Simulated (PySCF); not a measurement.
# Effect of structural changes

Method: PySCF 2.14.0, TDDFT BHandHLYP/aug-cc-pVDZ circular dichroism and optical rotation, one conformer, gas phase. Geometry: GFN2-xTB.

Each molecule in one low-energy conformer. The parent is C#C[C@@H]1[SiH2]N[SiH2][C@@H]1F.

The molecule is flexible and this is one conformer; a measurement averages over conformers.

(1) How does the specific rotation at 589.3 nm (origin-invariant length gauge) change along this series?
- C#C[C@@H]1[SiH2]N[SiH2][C@@H]1F (base)
- C#C[C@@H]1[SiH2]N[SiH2][C@H]1F (diastereomer)

Results:

(1) 
| molecule | [α]589 (deg dm⁻¹ (g/mL)⁻¹) | S1 (eV) | R(S1), velocity form (10⁻⁴⁰ esu² cm²) |
| --- | --- | --- | --- |
| C#C[C@@H]1[SiH2]N[SiH2][C@@H]1F | +21.8 | 6.24 | -3.2 |
| C#C[C@@H]1[SiH2]N[SiH2][C@H]1F | -50.5 | 6.23 | +11.0 |

The specific rotation at 589.3 nm (origin-invariant length gauge) is lowest for C#C[C@@H]1[SiH2]N[SiH2][C@H]1F and highest for C#C[C@@H]1[SiH2]N[SiH2][C@@H]1F.

Of two timed runs behind this (inputs of 16 atoms), the shorter needed 3.2 min of wall time and the longer 3.4 min, on one thread of Arm Neoverse N1. The hosts were shared with other jobs.
